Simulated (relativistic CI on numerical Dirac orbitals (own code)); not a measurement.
# Energy levels of Pu⁹⁺

These numbers are calculated, not measured: Dirac-Coulomb-Breit CI, orbitals from a KLI potential per configuration, model QED (radiative potential, 1s self-energy scaled to tabulated hydrogen-like ionisation energies), unscaled Slater integrals (own radial code, finite nucleus).

Configurations in the expansion (outside the closed core [Xe] 4f14 5d10): 5f³6s²6p², 5f6s²6p⁴, 5f⁵6s², 5f⁴6s²6p, 5f6s²6p³6d, 5f²6s6p⁴, 5f6s²6p³7s, 5f²6s²6p²7s, 5f⁴6s²7s, 5f6s²6p²7s², 5f³6s²7s². The list is cut by size and lacks configurations that can hold low levels.

```tsv
No.	Configuration	Term	J	E (cm⁻¹)	%	Next component (%)	Landé g
1	5f6p⁴(3P)	⁴F°	5/2	0.0	46	37 ²F°	1.004
2	5f6p⁴(3P)	⁴F°	7/2	3400.9	53	16 ²F°	1.152
3	5f6p⁴(1D)	²D°	3/2	4360.4	37	32 ⁴D°	0.824
4	5f6p⁴(3P)	⁴G°	9/2	8192.2	36	24 ²G°	1.126
5	5f6p⁴(3P)	⁴D°	1/2	8564.4	65	34 ²P°	0.223
6	5f6p⁴(3P)	²G°	9/2	14399.9	51	37 ⁴F°	1.171
7	5f6p⁴(3P)	⁴G°	11/2	16869.9	69	30 ²H°	1.217
8	5f6p⁴(3P)	²D°	3/2	22679.4	41	34 ²P°	1.066
9	5f6p⁴(1S)	²F°	5/2	23063.9	44	30 ⁴D°	1.060
10	5f6p⁴(3P)	²F°	7/2	26818.0	58	21 ²G°	1.097
11	5f6p⁴(1S)	²F°	5/2	35857.0	41	32 ²D°	0.911
12	5f6p⁴(1S)	²F°	7/2	42682.1	51	22 ⁴D°	1.155
13	5f³(4I°)6p²(1S)	⁴I°	9/2	77864.3	38	30 ⁶K°	0.742
14	5f³(4I°)6p²(1S)	⁴I°	11/2	88219.4	29	25 ⁶K°	0.965
15	5f³(4F°)6p²(1S)	⁴F°	3/2	92154.2	38	23 ⁶G°	0.585
16	5f³(4I°)6p²(1S)	⁴I°	13/2	97149.7	24	17 ⁶I°	1.095
17	5f³(4F°)6p²(1S)	⁴F°	5/2	98566.1	22	20 ⁴G°	0.882
18	5f³(2G°)6p²(1S)	²G°	9/2	98778.0	17	17 ²H°	1.023
19	5f³(4G°)6p²(1S)	⁴G°	5/2	101943.9	26	21 ⁶H°	0.747
20	5f³(4F°)6p²(1S)	⁴F°	7/2	102821.5	17	15 ²G°	1.086
21	5f³(4S°)6p²(3P)	⁶P°	3/2	102868.2	26	19 ⁴P°	1.628
22	5f³(4I°)6p²(1S)	⁴I°	15/2	104612.5	31	18 ⁶H°	1.169
23	5f³(4G°)6p²(1S)	⁴G°	7/2	106637.2	28	21 ⁶H°	1.031
24	5f³(4F°)6p²(1S)	⁴F°	9/2	110953.8	23	12 ⁶F°	1.204
25	5f³(2K°)6p²(1S)	²K°	13/2	112130.6	29	28 ⁴L°	0.948
26	5f³(2H°)6p²(3P)	⁴G°	11/2	112306.1	23	21 ²H°	1.134
27	5f³(2D°)6p²(3P)	⁴F°	3/2	112866.1	15	13 ⁴D°	1.056
28	5f³(2P°)6p²(3P)	⁴D°	1/2	114033.1	43	23 ⁶F°	0.250
29	5f6p⁴(3P)	⁴F°	3/2	114176.0	56	18 ²D°	0.662
30	5f³(4G°)6p²(1S)	⁴G°	9/2	115481.9	21	14 ⁶G°	1.113
31	5f³(2G°)6p²(1S)	²G°	7/2	115518.3	21	20 ⁴H°	0.998
32	5f³(4D°)6p²(1S)	⁴D°	5/2	115993.7	21	15 ²D°	1.240
33	5f³(2L°)6p²(1S)	²L°	15/2	117665.7	22	18 ²K°	1.029
34	5f³(2H°)6p²(1S)	²H°	11/2	120487.5	25	20 ²I°	1.057
35	5f³(2D°)6p²(1S)	²D°	3/2	120813.4	20	18 ⁴D°	1.126
36	5f³(2D°)6p²(1S)	²D°	5/2	123041.9	25	20 ⁴D°	1.202
37	5f6p⁴(3P)	⁴F°	5/2	125008.7	29	22 ⁴G°	0.985
38	5f³(4G°)6p²(1S)	⁴G°	11/2	125066.4	18	16 ²I°	1.114
39	5f³(2H°)6p²(1S)	²H°	9/2	125829.4	23	16 ⁴I°	1.045
40	5f³(2P°)6p²(3P)	⁴D°	1/2	126422.2	40	25 ²P°	0.326
41	5f³(4D°)6p²(1S)	⁴D°	7/2	128179.0	26	15 ⁶P°	1.358
42	5f6p⁴(3P)	⁴G°	7/2	128722.9	41	21 ²F°	1.097
43	5f³(2D°)6p²(1S)	²D°	3/2	129640.0	23	22 ⁴F°	1.011
44	5f6p⁴(3P)	⁴G°	9/2	130249.4	47	34 ⁴F°	1.204
45	5f³(2I°)6p²(1S)	²I°	13/2	130564.6	31	22 ⁴H°	1.070
```

Energies count from the lowest computed level; ° marks odd parity. Percentages are summed over parent terms; the parents shown are those of the largest component, closed shells are left out there.

The mean weight of the leading LS term, summed over parents, in these 45 levels is 34 %, and that of the leading jj configuration (from the same eigenvectors) 75 %, so the LS labels are nominal.

At this charge transitions that keep the count of f electrons are usually good to a few per cent. Levels and lines within the n = 5 or 6 shells can be off by up to 10 % or somewhat more, and those that change n by about 2 %, since core polarisation is missing. Levels that differ in their count of f electrons can be misplaced by several ten thousand cm⁻¹, since the correlation energy of f electrons is missing or only estimated; rates across such gaps can be off by orders of magnitude. The computed lowest level isn't the tabulated ground level, which NIST ASD gives as 5f3 6p2 °; for such ions that label comes from theory and may be the wrong one.

LS names give the leading component of a level, which can be under half, so a name can repeat, a term be missing and a line seem to break the LS rules.

Time and hardware: the run behind this took 1.5 s (wall time) on one thread (processor not recorded).
